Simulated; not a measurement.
Reaction (ligand exchange at the Si–C bond): `[SiH3]CI` + `NC(O)=S` → `OC(=S)N[SiH3]` + `CI`

Program: an electronic-structure code. Geometries: PBE0-D4/def2-TZVP. ΔE: electronic, gas phase. CCSD(T)/CBS is the MP2 limit (def2-TZVPP, def2-QZVPP) plus CCSD(T) − MP2 in def2-TZVPP, frozen cores. DFT in def2-TZVPP. B3LYP here is the variant with VWN-RPA as its local correlation; programs differ in this. def2 core potentials past Kr. For I outer-core shells are correlated without core-valence functions, which leaves a few kJ/mol of doubt a bond. Each species was taken in one conformer, which may not be the lowest.

```
         level  ΔE (kJ/mol)
        PBE-D4        -52.0
       PBE0-D4        -53.3
       ωB97M-V        -56.8
        B2PLYP        -58.1
         B3LYP        -55.8
MP2/def2-QZVPP        -59.1
  HF/CBS(def2)        -61.1
 MP2/CBS(def2)        -58.2
```

**Question.** What does CCSD(T)/CBS give? (Estimate.)

**Answer.** The program gave: -57.4 kJ/mol. The listed levels differ from it by 5.4, 4.1, 0.6, -0.7, 1.6, -1.7, -3.7, -0.8 kJ/mol.

Largest T1 diagnostic among the species: 0.016.

CCSD(T)/CBS has its own doubt, a few kJ/mol and more with outer-core shells, so smaller differences from it don't rank the levels.

Wall times of runs on species here (5 to 10 atoms): PBE-D4/def2-TZVPP single point (4 runs), 0.65 to 3.2 s each; PBE0-D4/def2-TZVP vibrational analysis (3 runs), 15 to 89 s each. They ran on 2 to 4 threads of Arm Neoverse V1 or Intel Xeon at 2.6 GHz. The hosts were shared, and the program was a development build.
